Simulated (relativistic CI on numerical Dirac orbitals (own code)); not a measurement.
## One change at a time: No⁸⁸⁺

Base calculation: Dirac-Coulomb-Breit CI, orbitals from a KLI potential per configuration, QED by a radiative potential, unscaled Slater integrals.

Configurations in the expansion (outside the closed core [Ne]): 3s2 3p2, 3s2 3p 3d, 3s 3p3, 3s2 3d2, 3p4, 3s 3p2 3d, 3p2 3d2, 3s 3p 3d2, 3p3 3d, 3s2 3d 4s, 3s2 3d 4p, 3s2 3p 4s, 3s 3p 3d 4s, 3s2 3p 4p, 3p3 4s, 3s 3p 3d 4p. Levels of other configurations are missing.

The lowest level and the first level of each name with at least 55 % of one term (blank where a level has no safe partner in the second run):

```tsv
Level	Base (eV)	Shift (eV)
3s2 3p2 3P_0	0.00	0.00
3s2 3p2 3P_1	1771.47	+1.89
3s2 3p2 1D_2	1783.94	+0.54
3s2 3p 3d 3F°_2	2101.06	+3.44
3s2 3p2 3P_2	3569.14	+2.01
3s2 3p2 1S_0	3599.88	-0.72
3s 3p3 3D°_3	3847.53	+4.02
3s 3p3 3P°_0	3857.85	+4.20
3s2 3p 3d 3P°_0	3951.40	-2.93
3s 3p2 3d 5D_0	4137.08	+8.08
3s2 3p 3d 3F°_4	4250.59	+3.48
3s2 3p 3d 3D°_3	4295.79	-1.23
3s2 3p 3d 1P°_1	4313.50	-2.68
3s 3p2 3d 3G_5	4526.80	+3.89
```

At this charge energies of transitions that change n are usually good to better than 1 %, and those within a shell (Δn = 0) to a few per cent.

(1) One thing was changed in a second run, which moved the levels as shown. Which?
A. QED terms removed
B. Breit term removed
C. one mean potential for all configurations
D. configuration mixing switched off
E. only the first 3 configurations
F. valence Slater integrals scaled by 0.9

Answers

(1) F. Valence Slater integrals scaled by 0.9. Scaling acts on the splittings between terms and on the mixing, and leaves the fine structure of pure LS terms nearly alone; in jj coupling it moves the levels of one term differently.

LS names give the leading component of a level, which can be under half, so a name can repeat, a term be missing and a line seem to break the LS rules.

Cost: of two timed runs behind this, the shorter took 0.48 s of wall time and the longer 0.51 s, on one thread (processor not recorded).
